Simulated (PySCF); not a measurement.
# Computed spin Hamiltonian

Compound: C7H7S (doublet state).
SMILES with atom numbers: `[CH2:1]/[CH:2]=[CH:3]/[c:4]1[cH:5][cH:6][cH:7][s:8]1` (hydrogens: H9, H10 on C1; H11 on C2; H12 on C3; H13 on C5; H14 on C6; H15 on C7)

Cartesian coordinates in Å at the GFN2-xTB level; atoms count from 1:
```
atom  x, y, z in Å
C1     3.2724   -0.0878   -0.5880
C2     1.9728    0.2528   -0.6939
C3     0.9276   -0.4203   -0.0311
C4    -0.4144   -0.0811   -0.1205
C5    -1.4968   -0.6990    0.5099
C6    -2.7239   -0.1113    0.2103
C7    -2.6152    0.9527   -0.6428
S8    -0.9905    1.2622   -1.1014
H9     3.5855   -0.9158    0.0255
H10    4.0427    0.4515   -1.1088
H11    1.6909    1.0914   -1.3194
H12    1.1805   -1.2645    0.5965
H13   -1.3730   -1.5459    1.1604
H14   -3.6653   -0.4517    0.6044
H15   -3.3978    1.5747   -1.0286
```

The hyperfine couplings belong to this conformer and change with its torsions.

Computed with UKS B3LYP, pcH-1 on C H S, non-relativistic, mean-field spin-orbit, GIAO in PySCF 2.14.0. Isolated species at its GFN2-xTB geometry (one conformer only). The geometry wasn't refined by DFT: couplings that depend on bond lengths, twists or pyramidal angles can differ widely from those at the functional's own minimum. Stability of the SCF solution: not tested. ⟨S²⟩ is 0.788 where a pure state has 0.75.

```
g1, g2, g3        : 2.00216, 2.00258, 2.00458
g_iso             : 2.00311
Form of g         : rhombic: the two nearest values differ by 18 % of g3 − g1
⟨S²⟩              : 0.7884 (exact 0.7500)
α and β electrons : 33, 32
```

Isotropic coupling and dipolar principal values T1 to T3, in MHz:

| atom | isotope | a_iso | of which spin–orbit | T1 | T2 | T3 | Mulliken spin population |
| --- | --- | --- | --- | --- | --- | --- | --- |
| C1 | 13C | 35.7 | 0.0 | -33.8 | -32.3 | 66.0 | 0.44 |
| C2 | 13C | -36.2 | 0.0 | -23.0 | 9.5 | 13.5 | -0.20 |
| C3 | 13C | 46.0 | -0.1 | -41.4 | -41.1 | 82.5 | 0.52 |
| C4 | 13C | -36.2 | 0.0 | -21.5 | 8.8 | 12.7 | -0.17 |
| C5 | 13C | 26.7 | 0.0 | -22.9 | -22.6 | 45.5 | 0.29 |
| C6 | 13C | -21.1 | 0.0 | -13.4 | 6.0 | 7.4 | -0.12 |
| C7 | 13C | 25.4 | 0.1 | -23.0 | -22.1 | 45.1 | 0.26 |
| S8 | 33S | 2.0 | -0.1 | -7.0 | -4.2 | 11.2 | 0.05 |
| H9 | 1H | -26.2 | 0.0 | -13.5 | -1.3 | 14.8 | -0.02 |
| H10 | 1H | -27.8 | 0.0 | -16.4 | -0.3 | 16.7 | -0.02 |
| H11 | 1H | 9.5 | 0.0 | -3.8 | -1.8 | 5.6 | 0.01 |
| H12 | 1H | -31.8 | 0.0 | -16.3 | -1.9 | 18.2 | -0.02 |
| H13 | 1H | -18.8 | 0.0 | -9.4 | -1.2 | 10.5 | -0.01 |
| H14 | 1H | 5.2 | 0.0 | -2.3 | -0.3 | 2.6 | 0.00 |
| H15 | 1H | -18.6 | 0.0 | -11.1 | -0.5 | 11.6 | -0.01 |

Largest spin populations (Mulliken): C3 (+0.52), C1 (+0.44), C5 (+0.29) and C7 (+0.26). Four atoms exceed +0.15. The positive populations add up to 1.58 and the negative ones to -0.58, together 2S = 1. The angles at C3 add up to 360.0°, so it is planar.

C1, the radical centre as drawn in `[CH2]/C=C/c1cccs1`, holds a spin population of +0.44 out of 1.

Axes: g1 is normal to the molecular plane, g2 points within 14° of the C4–C5 bond and g3 points within 9° of the C1–H9 bond.

Under fast tumbling the dipolar parts average out, and these isotropic splittings remain (the largest six): 1 × 1H (H12, I = 1/2, 2 lines) with 1.13 mT, 1 × 1H (H10, I = 1/2, 2 lines) with 0.99 mT, 1 × 1H (H9, I = 1/2, 2 lines) with 0.94 mT, 1 × 1H (H13, I = 1/2, 2 lines) with 0.67 mT, 1 × 1H (H15, I = 1/2, 2 lines) with 0.66 mT and 1 × 1H (H11, I = 1/2, 2 lines) with 0.34 mT.

H9 and H10 aren't averaged: C1 is flat or nearly so (angle sum 360°), and its turn about the short C1–C2 bond (1.35 Å) is taken as slow.

The 13C coupling of C3 (46.0 MHz) shows only in satellite lines or after enrichment, since that isotope makes up about 1.07 % of natural carbon.

β density exceeds α density at some nuclei, such as C2 (-0.0322), C4 (-0.0321) and C6 (-0.0188), spin density in bohr⁻³. In a single determinant that takes different orbitals for the two spins, that is spin polarisation.

Run time: the PySCF run behind this (15 atoms in its input) took 69 s of wall time on one thread of Arm Neoverse V2, with a peak memory of 1 GiB. The host was shared with other jobs.
